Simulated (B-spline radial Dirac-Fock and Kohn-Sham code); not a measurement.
How the binding energies of Sg⁸³⁺ add up

System: Sg⁸³⁺, configuration [Ar] 3d5 (predicted ground configuration); nuclear rms radius 5.9666 fm (A = 269).

Level of theory: Dirac-Fock energy differences between relaxed states, corrected for Breit and QED terms; a radial B-spline solver. The model has no electron correlation. Energies are counted from the vacuum level.

All terms are in eV, carry their sign (relaxation lowers the binding energy) and add up to the binding energy; ⟨r⟩ is the mean radius of the orbital in the initial state.

| subshell | −ε (Koopmans) | relaxation | Breit | self-energy | vacuum polarisation | binding energy | ⟨r⟩ (bohr) |
| --- | --- | --- | --- | --- | --- | --- | --- |
| K | 173292.2 | -57.81 | -796.05 | -628.30 | 198.00 | 172008.0 | 0.011 |
| L1 | 40075.2 | -16.67 | -107.90 | -116.19 | 36.36 | 39870.8 | 0.044 |
| L2 | 39110.9 | -22.01 | -177.57 | -21.04 | 7.46 | 38897.7 | 0.035 |
| L3 | 31049.7 | -14.95 | -80.44 | -11.44 | -0.82 | 30942.1 | 0.047 |
| M1 | 15163.7 | -2.45 | -26.26 | -29.40 | 9.41 | 15115.0 | 0.114 |
| M2 | 14750.7 | -3.22 | -42.43 | -6.52 | 2.24 | 14700.7 | 0.105 |
| M3 | 12649.2 | -2.02 | -18.95 | -3.96 | -0.22 | 12624.1 | 0.125 |
| M4,5 | 11892.8 | -2.74 | -13.38 | 0.37 | -0.24 | 11876.9 | 0.111 |

For the deepest level, K (1s), the Breit terms make up -0.463 % of the binding energy, QED -0.250 % and orbital relaxation -0.034 %.

Spin-orbit splittings: 2p 7955.6 eV, 3p 2076.7 eV.

Going to the tabulated ground configuration of the next ion removes an electron from M4,5 (3d), computed at 11876.9 eV. NIST lists 11710 ± 190 eV as the ionisation energy of this species (theoretical), -166.85 eV from the computed value, within the stated uncertainty.
